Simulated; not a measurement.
Reactions of CH6BFO2Si (`CO[SiH2]B(O)F`).

Isolated molecules relaxed with PBE0-D4/def2-TZVP; ΔE leaves out vibrations. CBS: MP2 limit from def2 TZ/QZ plus the TZ coupled-cluster correction, frozen cores. This one scheme is used for every species. DFT in def2-TZVPP. For Br, Se outer-core shells are correlated without core-valence functions, which leaves a few kJ/mol of doubt a bond. Scalar relativity is left out up to krypton. Each species was taken in one conformer, which may not be the lowest.

```tsv
reaction	B2PLYP (kJ/mol)	PBE-D4 (kJ/mol)	MP2/CBS(def2) (kJ/mol)	CCSD(T)/CBS(def2) (kJ/mol)
`CO[SiH2]B(O)F` + `O[SiH3]` → `OB(F)O[SiH3]` + `CO[SiH3]`	-150	-126	-149	-146
`CO[SiH2]B(O)F` + `O[SiH](O)F` → `CO[SiH2]O[SiH](O)F` + `OBF`	-156	-130	-162	-156
`CO[SiH2]B(O)F` + `[CH3][AlH][OH]` → `OB(O)F` + `CO[SiH2][AlH][CH3]`	16	6	19	13
`CO[SiH2]B(O)F` + `CO[SiH](O)Br` → `CO[SiH](Br)OC` + `O[SiH2]B(O)F`	13	15	13	13
`CO[SiH2]B(O)F` + `BO` → `CO[SiH2]BO` + `OBF`	-4	-4	-4	-4
`CO[SiH2]B(O)F` + H₂Se → `CO[SiH2][SeH]` + `OBF`	-87	-76	-99	-88
`CO[SiH2]B(O)F` + `CCO` → `CCO[SiH2]OC` + `OBF`	-140	-115	-145	-137
`CO[SiH2]B(O)F` + `OC(O)[SeH]` → `C[Se]C(O)O` + `O[SiH2]B(O)F`	-55	-50	-67	-60
`CO[SiH2]B(O)F` + `[SiH3]S` → `OB(F)S[SiH3]` + `CO[SiH3]`	-78	-69	-86	-77
`CO[SiH2]B(O)F` + H₂ → `CO[SiH3]` + `OBF`	-46	-25	-41	-39
```

Largest T1 diagnostic: 0.014, for `BO`.

Wall-clock times of runs on species here: PBE0-D4/def2-TZVP vibrational analysis (17 runs), 0.15 s to 4.2 min each. They ran on 2 to 4 threads of various AMD EPYC, Arm Neoverse and Intel Xeon processors (where recorded), plus one NVIDIA H100 GPU for one of the runs. Some shared hosts and GPUs; development build.
